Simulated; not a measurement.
Species: Lr LXXIV. Configuration: [Ar] 3d10 4s2.

All-electron calculation, Dirac Kohn-Sham, relativistic LDA (MacDonald-Vosko exchange, VWN5 correlation), spin-unpolarised, spherical densities, finite nucleus; Fermi nuclear charge, rms radius 5.95 fm (estimated from 0.836 A^(1/3) + 0.57 fm). Program: a radial shooting solver on a logarithmic mesh with Libxc functionals.

Energy parts (hartree):
| part | energy |
|---|---|
| total | -32467.2355 |
| kinetic | 43809.8762 |
| electron-nucleus | -80567.8890 |
| Hartree | 4562.5043 |
| exchange-correlation | -271.7271 |

Orbitals (lengths in bohr, moments of r in powers of bohr; <r^-3> diverges for s and p1/2):
| orbital | occ. | eigenvalue (hartree) | <1/r> | <r^-3> | <r> | <r^4> |
|---|---|---|---|---|---|---|
| 1s1/2 | 2 | -5773.523 | 151.6 | - | 0.01150 | 1.068e-07 |
| 2s1/2 | 2 | -1276.926 | 39.54 | - | 0.04720 | 0.00001344 |
| 2p1/2 | 2 | -1245.306 | 39.62 | - | 0.03747 | 7.337e-06 |
| 2p3/2 | 4 | -997.4156 | 25.99 | 53420 | 0.04917 | 0.00001709 |
| 3s1/2 | 2 | -460.5818 | 14.46 | - | 0.1217 | 0.0004424 |
| 3p1/2 | 2 | -446.3590 | 14.40 | - | 0.1131 | 0.0003616 |
| 3p3/2 | 4 | -384.8033 | 10.76 | 14730 | 0.1326 | 0.0006436 |
| 3d3/2 | 4 | -363.6052 | 10.63 | 2670 | 0.1131 | 0.0003829 |
| 3d5/2 | 6 | -351.7180 | 9.990 | 1914 | 0.1187 | 0.0004471 |
| 4s1/2 | 2 | -229.8104 | 6.992 | - | 0.2400 | 0.005914 |

The highest occupied level is 4s1/2 at -6253.5 eV. The electron density at the nucleus is 1.542e+07 e/bohr^3.

Time and hardware: the calculation behind this needed 0.06 s on one thread (processor not recorded).
